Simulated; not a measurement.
Results of a calculation; reference values are marked as such.
Problem. Coulomb parameter of the 3d shell of the iron ion Fe3+ in the model configuration [Ar] 3d3.5 4p1.5, as a second difference U = [E(n + 0.25) + E(n - 0.25) - 2 E(n)] / (0.25)^2 with all orbitals relaxed. "Bare": the charge of the atom changes with n. "Screened": the 4p shell takes up the change at fixed total charge, which measures U(3d,3d) + U(4p,4p) - 2 U(3d,4p). Level of theory: Dirac Kohn-Sham, BLYP, spin-unpolarised, spherical densities, finite nucleus; open shells are shared between the two j in proportion to 2j + 1; Fermi nuclear charge, rms radius 3.7377 fm (a radial shooting solver on a logarithmic mesh with Libxc functionals). Estimate both.

Solution. U(bare) = 20.436 eV, U(screened by 4p) = 6.620 eV.

Cost: 5 timed runs behind this took 0.09 to 0.1 s of wall time each (median 0.09 s), on one thread (processor not recorded).
